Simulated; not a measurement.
Results of a calculation; reference values are marked as such.
Species: Md. Configuration: [Rn] 5f13 7s1 7p1 (not the ground configuration).

Level of theory: Dirac Kohn-Sham, PBE, spin-unpolarised, spherical densities, finite nucleus; open shells fill j = l - 1/2 first; Fermi nuclear charge, rms radius 5.89 fm (estimated from 0.836 A^(1/3) + 0.57 fm) (a radial shooting solver on a logarithmic mesh with Libxc functionals).

Energy parts (eV):
total: -974468.86
kinetic: 1263240.97
electron-nucleus: -2580816.21
Hartree: 358670.48
exchange-correlation: -15564.10

Orbitals (lengths in bohr, moments of r in powers of bohr):
| orbital | occ. | eigenvalue (eV) | <r^2> | <r^4> | small-component weight |
|---|---|---|---|---|---|
| 1s1/2 | 2 | -145765.0 | 0.0001990 | 1.174e-07 | 1.59e-01 |
| 2s1/2 | 2 | -28240.96 | 0.002882 | 0.00001510 | 3.82e-02 |
| 2p1/2 | 2 | -27367.85 | 0.001934 | 8.324e-06 | 3.85e-02 |
| 2p3/2 | 4 | -21209.56 | 0.003088 | 0.00001881 | 3.11e-02 |
| 3s1/2 | 2 | -7332.627 | 0.01874 | 0.0005366 | 1.33e-02 |
| 3p1/2 | 2 | -6922.370 | 0.01663 | 0.0004450 | 1.33e-02 |
| 3p3/2 | 4 | -5469.172 | 0.02264 | 0.0008031 | 1.11e-02 |
| 3d3/2 | 4 | -4823.440 | 0.01678 | 0.0004956 | 1.10e-02 |
| 3d5/2 | 6 | -4546.424 | 0.01835 | 0.0005824 | 1.05e-02 |
| 4s1/2 | 2 | -1963.802 | 0.08529 | 0.01041 | 5.00e-03 |
| 4p1/2 | 2 | -1771.346 | 0.08393 | 0.01031 | 4.91e-03 |
| 4p3/2 | 4 | -1375.106 | 0.1094 | 0.01736 | 4.07e-03 |
| 4d3/2 | 4 | -1071.484 | 0.1062 | 0.01725 | 3.85e-03 |
| 4d5/2 | 6 | -1001.544 | 0.1139 | 0.01976 | 3.66e-03 |
| 4f5/2 | 6 | -601.4355 | 0.1025 | 0.01815 | 3.31e-03 |
| 4f7/2 | 8 | -581.8913 | 0.1060 | 0.01935 | 3.23e-03 |
| 5s1/2 | 2 | -452.2748 | 0.3470 | 0.1681 | 1.75e-03 |
| 5p1/2 | 2 | -372.0601 | 0.3685 | 0.1928 | 1.65e-03 |
| 5p3/2 | 4 | -268.6372 | 0.4814 | 0.3299 | 1.32e-03 |
| 5d3/2 | 4 | -151.2630 | 0.5796 | 0.5046 | 1.10e-03 |
| 5d5/2 | 6 | -136.0297 | 0.6261 | 0.5908 | 1.03e-03 |
| 5f5/2 | 6 | -7.7971 | 1.421 | 4.897 | 5.51e-04 |
| 5f7/2 | 7 | -5.6579 | 1.574 | 6.523 | 5.17e-04 |
| 6s1/2 | 2 | -62.6833 | 1.701 | 4.204 | 4.18e-04 |
| 6p1/2 | 2 | -38.8208 | 2.134 | 6.907 | 3.33e-04 |
| 6p3/2 | 4 | -23.2995 | 3.165 | 15.68 | 2.22e-04 |
| 6d3/2 | 0 | -1.5498 | 15.46 | 576.5 | 5.30e-05 |
| 6d5/2 | 0 | -1.1029 | 20.62 | 1039 | 3.97e-05 |
| 7s1/2 | 1 | -4.9026 | 15.79 | 400.8 | 3.97e-05 |
| 7p1/2 | 1 | -1.9169 | 30.25 | 1568 | 1.89e-05 |
| 7p3/2 | 0 | -1.2275 | 45.55 | 3518 | 1.25e-05 |

The highest occupied level is 7p1/2 at -1.917 eV. The density falls to 0.001 e/bohr^3 at r = 5.15 bohr. The electron density at the nucleus is 1.328e+07 e/bohr^3. Summed over all electrons, <r^2> = 99.05 bohr^2, which gives a Langevin (diamagnetic) susceptibility term of -78.4 x 10^-6 cm^3/mol.

Time and hardware: the calculation behind this took 0.3 s (wall time) on one thread (processor not recorded).
